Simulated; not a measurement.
Question: The mean radii <r> (bohr) of the occupied orbitals of an atom or ion are listed with their occupations. All-electron calculation, scalar-relativistic Kohn-Sham, PBE, spin-polarised, spherical densities, finite nucleus; Fermi nuclear charge, rms radius of each element as measured or else 0.836 A^(1/3) + 0.57 fm. Program: a radial shooting solver on a logarithmic mesh with Libxc functionals.

orbital  occ.      <r>
1s down     1  0.01388
1s up       1  0.01388
2s up       1  0.05826
2s down     1  0.05826
2p up       3  0.05411
2p down     3  0.05410
3s up       1   0.1500
3s down     1   0.1499
3p up       3   0.1538
3p down     3   0.1537
3d up       5   0.1397
3d down     5   0.1396
4s up       1   0.3186
4s down     1   0.3188
4p up       3   0.3392
4p down     3   0.3395
4d up       5   0.3460
4d down     5   0.3465
4f up       7   0.3301
4f down     3   0.3309

Name the element and its charge. Open shells, if any, are filled with parallel spins first.

Answer: Z = 91, protactinium, charge +35: Pa35+ in [Kr] 4d10 4f10. The 1s radius gives Z: for a bare nucleus <r> = (2 gamma + 1)/(2Z) with gamma = sqrt(1 - (Z/c)^2), 0.01371 bohr for Z = 91, and screening makes it slightly larger (0.01388 here). The occupations add up to 56, and the charge is Z minus that.

The calculation behind this took 0.22 s (wall time) on one thread (processor not recorded).
